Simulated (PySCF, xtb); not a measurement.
C₃H₆OSi, SMILES [SiH2]1COC=C1. Other conformers were not sampled.

Harmonic wavenumbers (cm⁻¹) from xtb with GFN2-xTB at its own minimum, in rising order: 137, 371, 459, 486, 503, 626, 659, 731, 757, 759, 803, 849, 883, 959, 1053, 1174, 1179, 1248, 1300, 1472, 1596, 2228, 2247, 2945, 2968, 3057, 3138.

### Question
What does PBE0-D3(BJ)/def2-SVP (PySCF) give at its own minimum? (Estimate from the structure and the level; the computed values follow.)

### Answer
124, 391, 489, 502, 650, 652, 732, 755, 762, 818, 882, 954, 983, 985, 1058, 1209, 1221, 1306, 1351, 1449, 1652, 2210, 2219, 3084, 3143, 3203, 3263. Paired by order, the mean absolute difference is 60 cm⁻¹ and the zero-point energies are 49.4 and 51.5 kcal/mol.
